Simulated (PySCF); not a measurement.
C$_{3}$H$_{3}$NO, SMILES `O=C(C#N)C`, neutral singlet in the gas phase. 

Cartesian coordinates (Å):
```xyz
8

C     -0.9640    -0.1838     0.0409
C      0.3106     0.5607    -0.2317
O      0.3917     1.6732    -0.7128
C      1.5480    -0.1672     0.1355
N      2.5229    -0.7357     0.4224
H     -1.8221     0.4262    -0.2614
H     -0.9600    -1.1404    -0.5047
H     -1.0271    -0.4329     1.1118
```
Charge 0, multiplicity 1.

All levels are single points at this geometry (PBE-D3(BJ)/def2-TZVP); Pople sets use spherical d functions. Orbital energies aren't observables, and empty levels follow the basis.

| level | HOMO (eV) | LUMO (eV) | gap (eV) | dipole (D) | vertical IE, Delta-SCF (eV) |
|---|---|---|---|---|---|
| PBE-D3(BJ)/def2-TZVP in PySCF | -7.07 | -3.66 | 3.41 | 3.47 | – |
| B3LYP/6-311+G** in PySCF | -8.62 | -2.96 | 5.66 | 3.62 | – |
| B3LYP/6-31G* in PySCF | -8.20 | -2.50 | 5.70 | 3.37 | 10.93 |
| BP86/6-31G* in PySCF | -6.83 | -3.40 | 3.43 | 3.31 | – |
| HF/6-31G* in PySCF | -13.07 | 1.82 | 14.89 | 3.71 | – |
| HF/STO-3G in PySCF | -10.53 | 5.53 | 16.06 | 2.74 | – |
